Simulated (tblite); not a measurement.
Species: C3H4BCl2Si (doublet state).
SMILES with atom numbers: `[CH:1]#[C:2][SiH:3][CH2:4][B:5]([Cl:6])[Cl:7]` (hydrogens: H8 on C1; H9 on Si3; H10, H11 on C4)
Bond orders are those of one Lewis drawing.

Computed with GFN2-xTB (tblite), gas phase: L-BFGS steps from a force-field or distance-geometry start until the largest atomic force falls under 0.01 eV/Å.

Step 26: E = -556.5968 eV
```
atom  x, y, z in Å  |  force x, y, z in eV/Å
C1      2.7560   -0.3793    1.0082   -0.007   0.027  -0.006
C2      1.7618    0.0665    0.4863    0.037   0.017   0.011
Si3     0.3561    0.6925   -0.4959   -0.010  -0.033  -0.016
C4     -0.7487   -0.7682   -1.0811    0.002  -0.030  -0.005
B5     -1.6834   -1.0834    0.1186   -0.035   0.003   0.053
Cl6    -3.3373   -0.5665    0.1448   -0.005   0.056   0.009
Cl7    -1.0603   -1.8524    1.5476   -0.013  -0.024  -0.018
H8      3.6027   -0.7630    1.4996    0.004  -0.005   0.016
H9     -0.2869    1.8830    0.0466   -0.018  -0.054  -0.017
H10    -0.0794   -1.5959   -1.3040    0.094   0.008  -0.025
H11    -1.2751   -0.5110   -1.9965   -0.049   0.035  -0.002
```

Step 27: E = -556.5975 eV
```
atom  x, y, z in Å  |  force x, y, z in eV/Å
C1      2.7570   -0.3771    1.0079    0.024   0.011   0.010
C2      1.7624    0.0691    0.4885    0.012   0.029   0.003
Si3     0.3585    0.6933   -0.4944   -0.047  -0.048  -0.050
C4     -0.7477   -0.7672   -1.0783   -0.014  -0.051  -0.016
B5     -1.6853   -1.0864    0.1204    0.001   0.020   0.019
Cl6    -3.3351   -0.5608    0.1462   -0.024   0.058   0.012
Cl7    -1.0679   -1.8666    1.5448   -0.008  -0.026  -0.012
H8      3.6037   -0.7615    1.4974    0.026  -0.014   0.030
H9     -0.2859    1.8863    0.0379   -0.024  -0.038  -0.005
H10    -0.0785   -1.5958   -1.3021    0.080   0.024  -0.020
H11    -1.2756   -0.5109   -1.9944   -0.026   0.034   0.031
```

Step 28: E = -556.5986 eV
```
atom  x, y, z in Å  |  force x, y, z in eV/Å
C1      2.7589   -0.3739    1.0079    0.056  -0.007   0.027
C2      1.7636    0.0728    0.4911   -0.019   0.041  -0.010
Si3     0.3609    0.6934   -0.4935   -0.074  -0.060  -0.075
C4     -0.7467   -0.7673   -1.0749   -0.032  -0.070  -0.025
B5     -1.6874   -1.0896    0.1233    0.044   0.034  -0.031
Cl6    -3.3323   -0.5518    0.1482   -0.039   0.061   0.018
Cl7    -1.0780   -1.8851    1.5412   -0.002  -0.028  -0.003
H8      3.6053   -0.7598    1.4956    0.042  -0.018   0.040
H9     -0.2859    1.8888    0.0267   -0.029  -0.019   0.008
H10    -0.0757   -1.5951   -1.3008    0.049   0.041  -0.014
H11    -1.2773   -0.5100   -1.9909    0.004   0.025   0.066
```

Step 29: E = -556.6003 eV
```
atom  x, y, z in Å  |  force x, y, z in eV/Å
C1      2.7624   -0.3687    1.0082    0.083  -0.026   0.043
C2      1.7664    0.0794    0.4947   -0.051   0.049  -0.026
Si3     0.3638    0.6924   -0.4941   -0.085  -0.066  -0.081
C4     -0.7451   -0.7688   -1.0702   -0.048  -0.083  -0.031
B5     -1.6889   -1.0938    0.1278    0.081   0.042  -0.087
Cl6    -3.3270   -0.5356    0.1513   -0.044   0.061   0.026
Cl7    -1.0942   -1.9134    1.5361    0.006  -0.025   0.004
H8      3.6082   -0.7575    1.4944    0.047  -0.014   0.044
H9     -0.2886    1.8898    0.0106   -0.031   0.004   0.022
H10    -0.0706   -1.5937   -1.3009    0.003   0.051  -0.006
H11    -1.2808   -0.5077   -1.9839    0.038   0.006   0.092
```

Q: Estimate the geometry and energy of step 30. (The exact step hangs on the optimiser's Hessian estimate; all steps are aligned on step 29, rigid shifts and turns removed.)

A: E = -556.6024 eV, largest force 0.145 eV/Å
```
atom  x, y, z in Å  |  force x, y, z in eV/Å
C1      2.7671   -0.3622    1.0089    0.078  -0.033   0.044
C2      1.7705    0.0878    0.4977   -0.061   0.043  -0.035
Si3     0.3664    0.6898   -0.4971   -0.064  -0.056  -0.053
C4     -0.7433   -0.7725   -1.0653   -0.048  -0.074  -0.029
B5     -1.6880   -1.0976    0.1326    0.082   0.035  -0.114
Cl6    -3.3188   -0.5133    0.1548   -0.029   0.055   0.036
Cl7    -1.1136   -1.9453    1.5311    0.015  -0.016   0.001
H8      3.6117   -0.7549    1.4952    0.035   0.002   0.036
H9     -0.2959    1.8866   -0.0064   -0.027   0.023   0.032
H10    -0.0647   -1.5920   -1.3044   -0.040   0.037  -0.001
H11    -1.2860   -0.5040   -1.9730    0.059  -0.015   0.082
```

The energy changes by -0.0020 eV. The first-order estimate −F·Δx gives -0.0028 eV and the mean of the old and new forces, exact on a quadratic surface, -0.0020 eV. The step makes an angle of 79° with the force vector and moves no atom by more than 0.038 Å.

What follows is the cost of the whole relaxation. Hardware: Arm Neoverse V2, one thread, shared host with 96 logical CPUs at a one-minute load of 38. Cost: 0.66 s of wall time.
